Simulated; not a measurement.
The berkelium ion Bk2.25+, configuration [Xe] 4f14 5d10 5f(up 4.5, down 4.5) 6p6 6s(up 1, down 0.75) (fractional occupations, a model configuration).

All-electron calculation, scalar-relativistic Kohn-Sham, PBEsol, spin-polarised, spherical densities, finite nucleus; Fermi nuclear charge, rms radius 5.82 fm (estimated from 0.836 A^(1/3) + 0.57 fm). Program: a radial shooting solver on a logarithmic mesh with Libxc functionals.

Energy parts (eV):
| part | energy |
|---|---|
| total | -871832.58 |
| kinetic | 1048328.07 |
| electron-nucleus | -2226798.07 |
| Hartree | 320567.52 |
| exchange-correlation | -13930.09 |

Orbitals (lengths in bohr, moments of r in powers of bohr; r(90%) holds 90 % of the orbital's charge):
orbital  occ.  eigenvalue (eV)  r(90%)       <r^4>      <r^2>
1s up       1        -132034.4  0.0235   1.472e-07  0.0002248
1s down     1        -132034.4  0.0235   1.472e-07  0.0002248
2s up       1        -25217.01  0.0828  0.00001961   0.003334
2s down     1        -25217.00  0.0828  0.00001961   0.003334
2p up       3        -20555.28  0.0819  0.00001887   0.003069
2p down     3        -20555.27  0.0819  0.00001887   0.003069
3s up       1        -6486.721   0.201   0.0006898    0.02137
3s down     1        -6486.709   0.201   0.0006898    0.02137
3p up       3        -5208.313   0.212   0.0008573    0.02341
3p down     3        -5208.301   0.212   0.0008573    0.02341
3d up       5        -4185.176   0.200   0.0006668    0.01958
3d down     5        -4185.164   0.200   0.0006668    0.01958
4s up       1        -1714.834   0.420     0.01356    0.09748
4s down     1        -1714.815   0.420     0.01356    0.09748
4p up       3        -1297.968   0.460     0.01934     0.1154
4p down     3        -1297.948   0.460     0.01934     0.1154
4d up       5        -908.7456   0.487     0.02391     0.1251
4d down     5        -908.7228   0.487     0.02390     0.1251
4f up       7        -507.5495   0.495     0.02528     0.1203
4f down     7        -507.5270   0.495     0.02527     0.1203
5s up       1        -402.1379   0.847      0.2280     0.4040
5s down     1        -402.1001   0.847      0.2279     0.4039
5p up       3        -269.7545   0.966      0.3827     0.5185
5p down     3        -269.7102   0.965      0.3825     0.5184
5d up       5        -138.8527    1.15      0.7556     0.7080
5d down     5        -138.7792    1.15      0.7546     0.7076
6s up       1         -71.9017    1.89       5.552      1.964
6s down  0.75         -71.7128    1.89       5.564      1.966
6p up       3         -41.0513    2.39       14.28      3.092
6p down     3         -40.9038    2.40       14.37      3.100
5f up     4.5         -21.0163    1.95       7.011      1.792
5f down   4.5         -20.8848    1.95       7.064      1.796

The highest occupied level is 5f down at -20.885 eV. Spin moment in Bohr magnetons: 0.25. The density falls to 0.001 e/bohr^3 at r = 3.55 bohr.

Cost: the run behind this took 0.45 s of wall time on one thread (processor not recorded).
